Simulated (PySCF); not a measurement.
Isomers of C5H9FO3Si, mass 164.030 u with the commonest isotopes. Level of theory: PBE0/pcSseg-1 in PySCF (dipole) on a GFN2-xTB geometry, gas phase. One conformer each, none proved a minimum here; rigid rotors.

Question: Order these by radius of gyration √(Σ m r²/M), largest first.
A. `[O:1]=[C:2]([OH:3])/[CH:4]=[C:5](/[CH2:6][CH2:7][F:8])[SiH2:9][OH:10]` with O1–C2–O3–H 0°, O1–C2–C4–C5 -1°, C4–C5–C6–C7 -99°, C5–C6–C7–F8 -68°, C4–C5–Si9–O10 -60°
B. `[CH3:1]/[C:2](=[CH:3]/[C:4](=[O:5])[OH:6])[O:7][SiH2:8][CH2:9][F:10]` with C2–C3–C4–O5 -5°, C3–C4–O6–H 180°, C1–C2–O7–Si8 -84°, C2–O7–Si8–C9 -78°, O7–Si8–C9–F10 180°
C. `[CH3:1][CH2:2][O:3][C:4]1=[C:5]([O:6][SiH2:7][OH:8])[C@H:9]1[F:10]` with C1–C2–O3–C4 66°, C2–O3–C4–C5 -9°, C4–C5–O6–Si7 155°, C5–O6–Si7–O8 178°, O6–Si7–O8–H -38°

Answer: C (2.564 Å), B (2.476 Å), A (2.393 Å).

Question: Order these by rotational constant C, largest first.
A. `[CH3:1][CH2:2][O:3][C:4]1=[C:5]([O:6][SiH2:7][OH:8])[C@H:9]1[F:10]` with C1–C2–O3–C4 66°, C2–O3–C4–C5 -9°, C4–C5–O6–Si7 155°, C5–O6–Si7–O8 178°, O6–Si7–O8–H -38°
B. `[O:1]=[C:2]([OH:3])/[CH:4]=[C:5](/[CH2:6][CH2:7][F:8])[SiH2:9][OH:10]` with O1–C2–O3–H 0°, O1–C2–C4–C5 -1°, C4–C5–C6–C7 -99°, C5–C6–C7–F8 -68°, C4–C5–Si9–O10 -60°
C. `[CH3:1]/[C:2](=[CH:3]/[C:4](=[O:5])[OH:6])[O:7][SiH2:8][CH2:9][F:10]` with C2–C3–C4–O5 -5°, C3–C4–O6–H 180°, C1–C2–O7–Si8 -84°, C2–O7–Si8–C9 -78°, O7–Si8–C9–F10 180°

Answer: B (569.5 MHz), C (517.0 MHz), A (480.1 MHz).

Question: Order these by out-of-plane moment Σ m c² = (Ia + Ib − Ic)/2, largest first.
A. `[CH3:1]/[C:2](=[CH:3]/[C:4](=[O:5])[OH:6])[O:7][SiH2:8][CH2:9][F:10]` with C2–C3–C4–O5 -5°, C3–C4–O6–H 180°, C1–C2–O7–Si8 -84°, C2–O7–Si8–C9 -78°, O7–Si8–C9–F10 180°
B. `[CH3:1][CH2:2][O:3][C:4]1=[C:5]([O:6][SiH2:7][OH:8])[C@H:9]1[F:10]` with C1–C2–O3–C4 66°, C2–O3–C4–C5 -9°, C4–C5–O6–Si7 155°, C5–O6–Si7–O8 178°, O6–Si7–O8–H -38°
C. `[O:1]=[C:2]([OH:3])/[CH:4]=[C:5](/[CH2:6][CH2:7][F:8])[SiH2:9][OH:10]` with O1–C2–O3–H 0°, O1–C2–C4–C5 -1°, C4–C5–C6–C7 -99°, C5–C6–C7–F8 -68°, C4–C5–Si9–O10 -60°

Answer: C (52.27 u·Å²), A (28.07 u·Å²), B (25.62 u·Å²).

```json
{"SMILES": "CCOC1=C(O[SiH2]O)[C@H]1F", "point group": "C1", "Ia (u·Å²)": "351.08", "Ib (u·Å²)": "752.83", "Ic (u·Å²)": "1052.66", "κ": "-0.60", "μa (D)": "0.14", "μb (D)": "3.31", "μc (D)": "1.32"}
{"SMILES": "O=C(O)/C=C(/CCF)[SiH2]O", "point group": "C1", "Ia (u·Å²)": "331.58", "Ib (u·Å²)": "660.35", "Ic (u·Å²)": "887.40", "κ": "-0.59", "μa (D)": "0.95", "μb (D)": "3.81", "μc (D)": "0.70"}
{"SMILES": "C/C(=C/C(=O)O)O[SiH2]CF", "point group": "C1", "Ia (u·Å²)": "362.78", "Ib (u·Å²)": "670.85", "Ic (u·Å²)": "977.49", "κ": "-0.46", "μa (D)": "2.42", "μb (D)": "1.74", "μc (D)": "0.87"}
```

Run times: 3 timed runs behind this (PBE0/pcSseg-1 NMR shielding; inputs of 19 atoms) needed 39 to 62 s of wall time each, on one thread of Arm Neoverse V1 or Arm Neoverse V2. The hosts were shared with other jobs, which can slow a run.
